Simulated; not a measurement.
Results of a calculation; reference values are marked as such.
Question: Valence configurations of Pu III (all share [Rn]). Level of theory: scalar-relativistic Kohn-Sham, BLYP, spin-polarised, spherical densities, finite nucleus; open shells are filled with parallel spins first (spin-orbit coupling, left out, can overturn this in heavy ions); Fermi nuclear charge, rms radius 5.8948 fm (a radial shooting solver on a logarithmic mesh with Libxc functionals). Order these by energy: 5f2 6d2 7p2; 5f5.5 6d0.5; 5f5 6d1; 6d2 7s2 7p2; 5f4.5 6d1.5; 5f5 7s1; 5f5 7p1; 5f3 7p3; 5f6; 5f4 7p2.

Answer: From the lowest, in eV above it: 5f6 0.000; 5f5.5 6d0.5 1.547; 5f5 7s1 2.770; 5f5 6d1 3.609; 5f4.5 6d1.5 6.212; 5f5 7p1 8.200; 5f4 7p2 21.104; 5f3 7p3 39.274; 5f2 6d2 7p2 43.849; 6d2 7s2 7p2 86.853. NIST lists [Rn] 5f6 as the ground configuration; this level of theory agrees among the configurations tried. The energies are those of spherical high-spin densities, not of single terms.

Cost: 10 timed runs behind this needed 0.35 to 0.39 s of wall time each (median 0.38 s), on one thread (processor not recorded).
